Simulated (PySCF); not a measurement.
A geometry optimisation, step by step.

Species: trans-Mo(NH3)2(CO)4, C4H6MoN2O4 (singlet state).
Bonds: Mo1–N2, Mo1–N6, Mo1–C10, Mo1–C12, Mo1–C14, Mo1–C16, C10–O11, C12–O13, C14–O15, C16–O17. Hydrogens: H3, H4, H5 on N2; H7, H8, H9 on N6.

Method: PBE0-D3(BJ)/def2-SVP geometry optimisation, gas phase, def2 core potentials past Kr in PySCF; density fitting, grid level 1; the optimiser is geomeTRIC in internal coordinates, started from a GFN2-xTB structure with every atom displaced at random (about 0.03 Å). 5 of its 9 geometries are shown. The frame can shift and turn from step to step; on so coarse a grid that alone can change the energy by a few meV, and forces under 0.02 eV/Å are noise.

Step 0: E = -17242.5601 eV, largest atomic force 8.071 eV/Å
```
atom  x, y, z in Å  |  force x, y, z in eV/Å
Mo1     0.062   -0.076    0.008   -4.544   4.918   0.426
N2     -0.029   -0.013    2.345    3.155   0.744   0.169
H3     -0.517    0.841    2.672    0.604  -0.695  -0.053
H4      1.036   -0.036    2.705   -3.550   0.075  -0.721
H5     -0.540   -0.824    2.663    0.047  -0.276   0.343
N6     -0.006    0.014   -2.367    2.538   0.535   2.035
H7      0.524    0.815   -2.706   -0.135  -0.076  -0.055
H8     -0.899    0.026   -2.735   -2.464   0.028  -1.016
H9      0.473   -0.816   -2.648    0.320  -0.716  -0.449
C10     1.943   -0.019    0.023   -0.656  -0.612  -0.305
O11     3.067   -0.031    0.034    4.394   0.223   0.151
C12    -1.933    0.015    0.021   -8.036  -0.392  -0.637
O13    -3.179    0.049   -0.031    7.359  -0.016   0.433
C14    -0.033    1.959    0.022    0.628  -4.999  -0.182
O15     0.023    3.061    0.015   -0.092   6.085   0.050
C16    -0.012   -1.908    0.027    0.765  -3.320  -0.316
O17    -0.008   -3.059    0.012   -0.330  -1.506   0.127
```

Step 2: E = -17244.2628 eV, largest atomic force 0.743 eV/Å
```
atom  x, y, z in Å  |  force x, y, z in eV/Å
Mo1     0.002   -0.018    0.007    0.166   0.365  -0.037
N2     -0.034    0.017    2.299   -0.120  -0.169  -0.294
H3     -0.494    0.846    2.664   -0.030   0.052   0.056
H4      0.903   -0.008    2.680    0.213  -0.004   0.177
H5     -0.533   -0.793    2.658    0.002   0.002   0.084
N6      0.005    0.008   -2.288    0.092  -0.147   0.257
H7      0.525    0.800   -2.655   -0.047   0.051  -0.080
H8     -0.928    0.019   -2.696    0.067   0.017  -0.045
H9      0.478   -0.835   -2.606   -0.065   0.024  -0.146
C10     2.034   -0.011   -0.026   -0.072  -0.031   0.132
O11     3.190   -0.001   -0.024   -0.099  -0.003  -0.054
C12    -2.010   -0.006   -0.002    0.574   0.022   0.007
O13    -3.158    0.019   -0.039   -0.698  -0.017  -0.015
C14     0.013    2.016    0.048    0.035  -0.729  -0.138
O15     0.034    3.164    0.067   -0.020   0.590   0.053
C16    -0.013   -2.030   -0.010   -0.030  -0.295   0.049
O17    -0.040   -3.188   -0.016    0.032   0.270  -0.006
```

Step 4: E = -17244.2839 eV, largest atomic force 0.287 eV/Å
```
atom  x, y, z in Å  |  force x, y, z in eV/Å
Mo1    -0.003    0.000    0.006   -0.039   0.015   0.019
N2     -0.022   -0.002    2.299    0.101  -0.028   0.003
H3     -0.480    0.824    2.683    0.006  -0.010  -0.007
H4      0.917   -0.030    2.697   -0.092   0.013  -0.032
H5     -0.520   -0.810    2.668   -0.011   0.002   0.015
N6      0.017    0.006   -2.288    0.049  -0.047   0.057
H7      0.527    0.801   -2.668   -0.016   0.019  -0.001
H8     -0.913    0.024   -2.702   -0.023   0.021   0.003
H9      0.477   -0.830   -2.644    0.003  -0.007  -0.034
C10     2.016   -0.012   -0.008    0.012   0.032   0.025
O11     3.171   -0.014   -0.008    0.010  -0.014  -0.011
C12    -2.024    0.012   -0.010   -0.261   0.032  -0.034
O13    -3.181    0.026   -0.050    0.286  -0.019   0.024
C14     0.009    2.019    0.026   -0.001   0.137  -0.049
O15     0.017    3.175    0.037   -0.001  -0.098   0.019
C16    -0.012   -2.017    0.008   -0.044  -0.015   0.002
O17    -0.026   -3.172    0.015    0.021  -0.033   0.001
```

Step 6: E = -17244.2858 eV, largest atomic force 0.053 eV/Å
```
atom  x, y, z in Å  |  force x, y, z in eV/Å
Mo1    -0.003    0.001    0.005   -0.014   0.011   0.005
N2     -0.023   -0.005    2.295   -0.013  -0.013   0.006
H3     -0.479    0.820    2.679   -0.001   0.003  -0.003
H4      0.913   -0.033    2.695    0.010   0.004   0.002
H5     -0.522   -0.812    2.668   -0.003   0.004   0.000
N6      0.020    0.004   -2.285    0.022  -0.022  -0.009
H7      0.525    0.804   -2.663   -0.007   0.005   0.004
H8     -0.913    0.028   -2.694   -0.002   0.008   0.008
H9      0.477   -0.828   -2.655   -0.003   0.005  -0.007
C10     2.017   -0.009    0.000    0.008  -0.004  -0.003
O11     3.172   -0.014    0.001   -0.003   0.001   0.001
C12    -2.023    0.015   -0.014    0.052  -0.001  -0.006
O13    -3.177    0.024   -0.050   -0.049   0.000   0.006
C14     0.009    2.022    0.018    0.004   0.019  -0.009
O15     0.017    3.177    0.029   -0.002  -0.023   0.004
C16    -0.015   -2.019    0.010   -0.001   0.005   0.005
O17    -0.024   -3.174    0.021    0.002   0.000  -0.003
```

Step 8: E = -17244.2860 eV, largest atomic force under 0.02 eV/Å
```
atom  x, y, z in Å  |  force x, y, z in eV/Å
Mo1    -0.002    0.001    0.005   -0.002  -0.009  -0.002
N2     -0.028   -0.005    2.295   -0.002   0.002   0.007
H3     -0.485    0.822    2.675    0.001   0.001  -0.002
H4      0.907   -0.031    2.698   -0.002   0.000  -0.003
H5     -0.528   -0.810    2.669    0.000   0.000  -0.002
N6      0.024    0.003   -2.286    0.001   0.003  -0.009
H7      0.528    0.805   -2.660    0.000   0.000   0.003
H8     -0.910    0.031   -2.691    0.002   0.000   0.004
H9      0.480   -0.826   -2.664   -0.001   0.000   0.003
C10     2.018   -0.011    0.002    0.005  -0.002  -0.002
O11     3.173   -0.018    0.002   -0.005   0.001   0.002
C12    -2.022    0.015   -0.014   -0.012  -0.004  -0.002
O13    -3.177    0.022   -0.045    0.012   0.002   0.003
C14     0.010    2.021    0.016    0.000  -0.011  -0.001
O15     0.017    3.176    0.028    0.000   0.013   0.000
C16    -0.015   -2.020    0.011    0.004   0.002   0.003
O17    -0.021   -3.175    0.020   -0.002   0.003  -0.002
```

Problem. Summarise the path.

Solution. The energy falls by 166.53 kJ/mol from step 0 to step 8; nine tenths of that is first reached at step 1. It falls at every step. The largest force goes from 8.071 to under 0.02 eV/Å. Among the bonds Mo1–C16 changes most, from 1.833 to 2.021 Å; the atoms move by 0.083 Å rms after alignment.

Problem. Follow the three bonds and two angles with the largest change from start to end.

Solution. 
```json
{"step": "0", "E above end (kJ/mol)": "166.53", "largest force (eV/Å)": "8.071", "Mo1–C16 (Å)": "1.833", "Mo1–C10 (Å)": "1.882", "N2–H4 (Å)": "1.125", "Mo1–N6–H9 (°)": "103.7", "Mo1–N2–H4 (°)": "106.4"}
{"step": "1", "E above end (kJ/mol)": "10.93", "largest force (eV/Å)": "2.368", "Mo1–C16 (Å)": "2.022", "Mo1–C10 (Å)": "2.048", "N2–H4 (Å)": "1.015", "Mo1–N6–H9 (°)": "105.5", "Mo1–N2–H4 (°)": "109.8"}
{"step": "2", "E above end (kJ/mol)": "2.24", "largest force (eV/Å)": "0.743", "Mo1–C16 (Å)": "2.012", "Mo1–C10 (Å)": "2.032", "N2–H4 (Å)": "1.012", "Mo1–N6–H9 (°)": "107.6", "Mo1–N2–H4 (°)": "111.2"}
{"step": "3", "E above end (kJ/mol)": "1.15", "largest force (eV/Å)": "0.286", "Mo1–C16 (Å)": "2.012", "Mo1–C10 (Å)": "2.020", "N2–H4 (Å)": "1.020", "Mo1–N6–H9 (°)": "109.8", "Mo1–N2–H4 (°)": "112.3"}
{"step": "4", "E above end (kJ/mol)": "0.20", "largest force (eV/Å)": "0.287", "Mo1–C16 (Å)": "2.018", "Mo1–C10 (Å)": "2.019", "N2–H4 (Å)": "1.021", "Mo1–N6–H9 (°)": "110.6", "Mo1–N2–H4 (°)": "112.5"}
{"step": "5", "E above end (kJ/mol)": "0.05", "largest force (eV/Å)": "0.082", "Mo1–C16 (Å)": "2.020", "Mo1–C10 (Å)": "2.019", "N2–H4 (Å)": "1.017", "Mo1–N6–H9 (°)": "111.0", "Mo1–N2–H4 (°)": "112.6"}
{"step": "6", "E above end (kJ/mol)": "0.02", "largest force (eV/Å)": "0.053", "Mo1–C16 (Å)": "2.020", "Mo1–C10 (Å)": "2.020", "N2–H4 (Å)": "1.018", "Mo1–N6–H9 (°)": "111.5", "Mo1–N2–H4 (°)": "112.6"}
{"step": "7", "E above end (kJ/mol)": "0.01", "largest force (eV/Å)": "0.034", "Mo1–C16 (Å)": "2.021", "Mo1–C10 (Å)": "2.020", "N2–H4 (Å)": "1.019", "Mo1–N6–H9 (°)": "112.0", "Mo1–N2–H4 (°)": "112.7"}
{"step": "8", "E above end (kJ/mol)": "0.00", "largest force (eV/Å)": "under 0.02", "Mo1–C16 (Å)": "2.021", "Mo1–C10 (Å)": "2.020", "N2–H4 (Å)": "1.018", "Mo1–N6–H9 (°)": "112.0", "Mo1–N2–H4 (°)": "112.7"}
```

What follows is the cost of the whole optimisation. Hardware: one thread of an Intel Xeon Platinum 8259CL at 2.50 GHz, shared host with 96 logical CPUs at a one-minute load of 18. Cost: 5.1 min wall, 0.95 GiB resident at most.
